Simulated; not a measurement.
A set of 12 reactions (group exchange), with CCSD(T)/CBS values in kJ/mol:

```
                                                                 reaction      ΔE
                   `C[SiH](S)Cl` + `CC(C)CO` → `C[Si](O)(S)Cl` + `CC(C)C`  -198.4
            `BC[SiH2]S` + `[GeH3][SeH]` → `B[CH2][GeH2][SeH]` + `[SiH3]S`     6.0
                            `N[B]([GeH3])CF` + `C=C` → `C=CB(N)CF` + GeH₄   -11.9
                            `N[SiH2]OC[SiH3]` + CH₄ → `CCO[SiH2]N` + SiH₄    14.6
            `CC(=O)[O][GeH3]` + `CN1C=C1` → `[GeH3][N]1C=C1` + `COC(C)=O`    70.9
            `C[CH2][AlH][OH]` + `C=C(S)OC` → `C=[C](S)[AlH][OH]` + `CCOC`   -10.0
             `C[CH2][AlH][OH]` + `C=CCCCC` → `C=[CH][AlH][OH]` + `CCCCCC`    -8.5
 `C[CH2][AlH][OH]` + `CCS(C)(=O)=O` → `C[CH2][AlH][CH2]C` + `CS(=O)(=O)O`   158.0
                      `CB[CH2][AlH2]` + `BC#C` → `C#CBBC` + `[CH3][AlH2]`    46.7
          `C=C[C](=C)[AlH2]` + `C=CCOCF` → `C=CC[O][AlH2]` + `C=CC(=C)CF`  -147.0
`O[SiH2][SiH2][SiH2]Cl` + `F[SiH3]` → `O[SiH2][SiH2][SiH2]F` + `[SiH3]Cl`     4.1
               `C[Se][SiH](O)F` + `C[SiH3]` → `C[SiH2][Se]C` + `O[SiH2]F`     2.9
```

Calculated with an electronic-structure code (gas phase, PBE0-D4/def2-TZVP geometries, no zero-point term in ΔE). CBS: MP2 limit from def2 TZ/QZ plus the TZ coupled-cluster correction, frozen cores. This one scheme is used for every species. Functionals use def2-TZVPP. B3LYP here is the variant with VWN-RPA as its local correlation; programs differ in this. For Ge, Se outer-core shells are correlated without core-valence functions, which leaves a few kJ/mol of doubt a bond. Scalar relativity is left out up to krypton. Each species was taken in one conformer, which may not be the lowest.

Give the mean, mean absolute and largest difference (level minus CCSD(T)/CBS, kJ/mol) for: PBE-D4, PBE0-D4, ωB97X-V, ωB97M-V, B2PLYP, PBE, PBE0, B3LYP, HF/def2-TZVPP, MP2/def2-TZVPP, SCS-MP2/def2-TZVPP, CCSD/def2-TZVPP, MP2/def2-QZVPP, SCS-MP2/def2-QZVPP. (Estimate.)

The calculation gave: 
```
             level  mean  mean absolute  largest
            PBE-D4   2.0            6.4    -13.8
           PBE0-D4   1.2            4.7    -12.7
           ωB97X-V   0.4            4.1     -8.9
           ωB97M-V   0.8            3.4     -9.4
            B2PLYP  -0.2            1.7     -4.6
               PBE   1.9            7.1    -16.0
              PBE0   1.1            5.2    -14.5
             B3LYP  -0.1            3.8     -8.3
     HF/def2-TZVPP  -2.7            4.9    -11.3
    MP2/def2-TZVPP   0.0            2.8      6.3
SCS-MP2/def2-TZVPP  -0.6            1.9     -4.9
   CCSD/def2-TZVPP  -0.6            1.5     -2.8
    MP2/def2-QZVPP  -0.1            3.3     -8.0
SCS-MP2/def2-QZVPP  -0.7            2.1     -4.7
```

The largest T1 diagnostic in the set is 0.015, for `CS(=O)(=O)O` (customary mark 0.02).

CCSD(T)/CBS is a level of theory with its own doubt, and the functionals carry their triple-zeta basis error, so these figures describe this set and don't rank the functionals.

Wall times of runs on species here (5 to 20 atoms): PBE-D4/def2-TZVPP single point (46 runs), 0.3 to 12 s each on 2 to 4 threads, plus one NVIDIA H100 GPU for 3 of the runs; B97M-V/def2-TZVPP single point (29 runs), 1 to 24 s each on 2 to 4 threads; wB97M-V/def2-TZVPP single point (46 runs), 0.9 to 38 s each on 2 to 4 threads, plus one NVIDIA H100 GPU for 3 of the runs; CCSD(T)/def2-QZVPP single point (7 runs), 4.8 s to 6.2 min each on 2 threads, plus one NVIDIA H100 GPU for one of the runs; PBE0-D4/def2-TZVP relaxation (46 runs), 0.85 s to 2 min each on 2 to 4 threads, plus one NVIDIA H100 GPU for 3 of the runs; PBE0-D4/def2-TZVP vibrational analysis (28 runs), 1.7 s to 7.4 min each on 2 to 4 threads. They ran on various AMD EPYC, Arm Neoverse and Intel Xeon processors (where recorded). Some hosts and some GPUs were shared with other jobs. The program was a development build.
